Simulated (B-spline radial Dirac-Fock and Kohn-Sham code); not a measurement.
## Ionisation energies of mendelevium ions, computed and tabulated

Calculated with an atomic code on a B-spline grid, using Dirac-Fock (average of configuration) total-energy differences with a finite nucleus, the Breit interaction including its frequency dependence, and self-energy and vacuum-polarisation corrections. Each value is the difference of the configuration-average energies of two neighbouring ions in their tabulated ground configurations. Correlation and solid-state effects are left out. NIST's values refer to the lowest levels; many for high charge states are themselves semi-empirical or theoretical. Where a p, d or f shell is open in either ion the computed value averages over both j values and all terms, while the table refers to the lowest levels; that difference holds spin-orbit splitting (largest in heavy or highly charged ions), term energies where several electrons share open shells, and correlation, and it can reach 10 % or more.

```
  ion           configuration  computed (eV)  NIST (eV)         kind  NIST − computed (eV)
Md¹⁷⁺  [Xe] 4f14 5d10 5f4 6s2          337.2   360 ± 17  theoretical                +22.78
Md¹⁸⁺  [Xe] 4f14 5d10 5f3 6s2          364.9   386 ± 20  theoretical                +21.15
Md¹⁹⁺  [Xe] 4f14 5d10 5f2 6s2          393.1   412 ± 21  theoretical                +18.90
Md²⁰⁺  [Xe] 4f14 5d10 5f1 6s2          421.9   438 ± 22  theoretical                +16.07
Md²¹⁺      [Xe] 4f14 5d10 6s2          462.2    462 ± 4  theoretical                 -0.17
Md²²⁺      [Xe] 4f14 5d10 6s1          486.0    486 ± 4  theoretical                 -0.04
Md²³⁺          [Xe] 4f14 5d10          665.7    659 ± 4  theoretical                 -6.66
Md²⁴⁺           [Xe] 4f14 5d9          699.1    690 ± 4  theoretical                 -9.12
Md²⁵⁺           [Xe] 4f14 5d8          733.0    723 ± 4  theoretical                -10.00
Md²⁶⁺           [Xe] 4f14 5d7          767.3    760 ± 4  theoretical                 -7.27
Md²⁷⁺           [Xe] 4f14 5d6          801.9    794 ± 4  theoretical                 -7.94
Md²⁸⁺           [Xe] 4f14 5d5          837.0    828 ± 4  theoretical                 -9.01
Md²⁹⁺           [Xe] 4f14 5d4          872.5    885 ± 4  theoretical                +12.53
Md³⁰⁺           [Xe] 4f14 5d3          908.3    920 ± 4  theoretical                +11.68
Md³¹⁺           [Xe] 4f14 5d2          944.6    958 ± 4  theoretical                +13.45
```

Task: Where in this range is the largest relative jump, and why?

Result: From Md²²⁺ (486.0 eV) to Md²³⁺ (665.7 eV), a factor of 1.37. The configuration goes from [Xe] 4f14 5d10 6s1 to [Xe] 4f14 5d10, so the next electron comes out of a deeper subshell.
